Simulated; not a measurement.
```xyz
8

C    -1.825    1.278   -0.776
C    -0.804    0.713   -0.476
Si    0.734   -0.142   -0.019
S     0.170   -1.624    1.411
H    -2.729    1.778   -1.041
H     1.691    0.832    0.560
H     1.337   -0.757   -1.226
H     1.426   -2.078    1.567
```

Charge 0, multiplicity 1.

List the PBE0/def2-TZVPP orbital energies in eV (the Gaussian-basis code of the program). (An estimate is asked.)

Computed: Occupied: -2422.45, -1803.50, -278.74, -278.31, -217.81, -161.64, -161.57, -161.45, -145.75, -100.44, -100.41, -100.38, -21.38, -20.62, -16.30, -14.78, -11.94, -11.30, -10.55, -9.59, -8.49, -8.48, -7.53. Lowest empty: -0.58, -0.18, 0.33, 0.77, 1.62, 1.98, 2.29, 2.87.
